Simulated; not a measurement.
Reactions of `OC(F)O[SiH2]F`.

Gas-phase electronic energies from the program, PBE0-D4/def2-TZVP geometries. CCSD(T)/CBS adds triple-zeta CCSD(T) − MP2 to the extrapolated MP2 energy (def2 sets, frozen cores). This one scheme is used for every species, atoms too. Functionals use def2-TZVPP. No spin–orbit coupling; open shells (•) take unrestricted orbitals. Spin–orbit coupling would lower the free atoms: a little for C, F, O, Si. One conformer a species, not always the lowest.

```csv
reaction,ωB97X-V (eV),PBE-D4 (eV),MP2/CBS(def2) (eV),CCSD(T)/CBS(def2) (eV)
`OC(F)O[SiH2]F` + PH₃ → `F[SiH2]P` + `OC(O)F`,0.97,0.77,0.98,0.96
`OC(F)O[SiH2]F` + `BC(=C)O` → `BC(=C)O[SiH2]F` + `OC(O)F`,0.14,0.15,0.11,0.12
`OC(F)O[SiH2]F` + NH₃ → `NC(F)O[SiH2]F` + H₂O,0.02,0.01,-0.06,-0.03
`OC(F)O[SiH2]F` → C• + 2 F• + 4 H• + 2 O• + Si•,40.66,41.35,42.01,40.68
`OC(F)O[SiH2]F` + `[SiH3]S` → `OC(F)S[SiH3]` + `O[SiH2]F`,0.19,0.06,0.05,0.12
`OC(F)O[SiH2]F` + H₂O → `O[SiH2]OC(O)F` + H–F,0.41,0.38,0.39,0.40
`OC(F)O[SiH2]F` + `O[SiH2]F` → `F[SiH2]O[SiH2]F` + `OC(O)F`,-0.16,-0.14,-0.18,-0.19
`OC(F)O[SiH2]F` + H₂ → `FCO[SiH2]F` + H₂O,-0.33,-0.32,-0.46,-0.44
`OC(F)O[SiH2]F` + H₂ → `OCO[SiH2]F` + H–F,-0.31,-0.33,-0.51,-0.47
`OC(F)O[SiH2]F` → `OC(O)F` + `F[SiH]`,3.33,3.09,3.45,3.25
```

Largest T1 diagnostic: 0.015, for `F[SiH]`.

Wall times of runs on species here (2 to 12 atoms): PBE-D4/def2-TZVPP single point (19 runs), 0.1 to 13 s each; CCSD(T)/def2-TZVPP single point (19 runs), 0.1 s to 6.3 min each. They ran on 2 to 4 threads of various AMD EPYC, Arm Neoverse and Intel Xeon processors (where recorded). Some hosts were shared with other jobs. The program was a development build.
